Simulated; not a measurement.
Isolated molecules relaxed with PBE0-D4/def2-TZVP; ΔE leaves out vibrations. CCSD(T)/CBS adds triple-zeta CCSD(T) − MP2 to the extrapolated MP2 energy (def2 sets, frozen cores). This one scheme is used for every species. DFT in def2-TZVPP. B3LYP here is the variant with VWN-RPA as its local correlation; programs differ in this. Scalar relativity is left out up to krypton. One conformer a species, not always the lowest.

Consider the ligand exchange at a Zn–O bond: `C[O][Zn][F]` + HCl → `[F][Zn][Cl]` + CH₃OH.

```json
{"level": "LDA (SPW92)", "ΔE (kcal/mol)": "-21.9", "difference from CCSD(T)/CBS": "3.1"}
{"level": "r2SCAN-D4", "ΔE (kcal/mol)": "-23.8", "difference from CCSD(T)/CBS": "1.2"}
{"level": "B3LYP-D4", "ΔE (kcal/mol)": "-23.6", "difference from CCSD(T)/CBS": "1.4"}
{"level": "r2SCAN0-D4", "ΔE (kcal/mol)": "-26.0", "difference from CCSD(T)/CBS": "-1.0"}
{"level": "revPBE", "ΔE (kcal/mol)": "-23.4", "difference from CCSD(T)/CBS": "1.6"}
{"level": "r2SCAN0", "ΔE (kcal/mol)": "-26.1", "difference from CCSD(T)/CBS": "-1.1"}
{"level": "LC-ωPBE", "ΔE (kcal/mol)": "-24.4", "difference from CCSD(T)/CBS": "0.6"}
{"level": "MP2/def2-TZVPP", "ΔE (kcal/mol)": "-22.8", "difference from CCSD(T)/CBS": "2.2"}
{"level": "SCS-MP2/def2-QZVPP", "ΔE (kcal/mol)": "-24.0", "difference from CCSD(T)/CBS": "1.0"}
{"level": "CCSD/CBS(def2)", "ΔE (kcal/mol)": "-25.7", "difference from CCSD(T)/CBS": "-0.7"}
{"level": "CCSD(T)/CBS", "ΔE (kcal/mol)": "-25.0", "difference from CCSD(T)/CBS": "0"}
```

Largest T1 diagnostic among the species: 0.017.

At CCSD(T), def2-SVP lies +3.6 kcal/mol from the extrapolated value and def2-TZVPP +1.8 kcal/mol. From r2SCAN to r2SCAN0 (25 % exact exchange), in def2-TZVPP and without D4, ΔE moves by −2.2 kcal/mol. Leaving LDA and LC-ωPBE aside and taking each functional with its dispersion term where it has one, the values, not all of them listed here, spread over 5.1 kcal/mol, from BHLYP-D4 to BLYP-D4. LDA lies +1.1 kcal/mol from PBE without D4.

Wall times of runs on species here (2 to 7 atoms): CCSD(T)/def2-SVP single point (2 runs), 0.1 to 0.55 s each on 2 threads; PBE0-D4/def2-TZVPP single point (4 runs), 0.2 to 9.6 s each on 2 to 4 threads; B3LYP-D4/def2-TZVPP single point (4 runs), 0.25 to 22 s each on 2 to 4 threads; CCSD(T)/def2-TZVPP single point (2 runs), 0.25 to 6.5 s each on 2 threads; PBE0-D4/def2-TZVP vibrational analysis (3 runs), 1.5 to 29 s each on 2 to 4 threads; CCSD(T)/def2-QZVPP single point (2 runs), 0.95 to 87 s each on 2 threads. The processor was Arm Neoverse V1 (where recorded). Some hosts were shared, so the times are rough. The program was a development build.
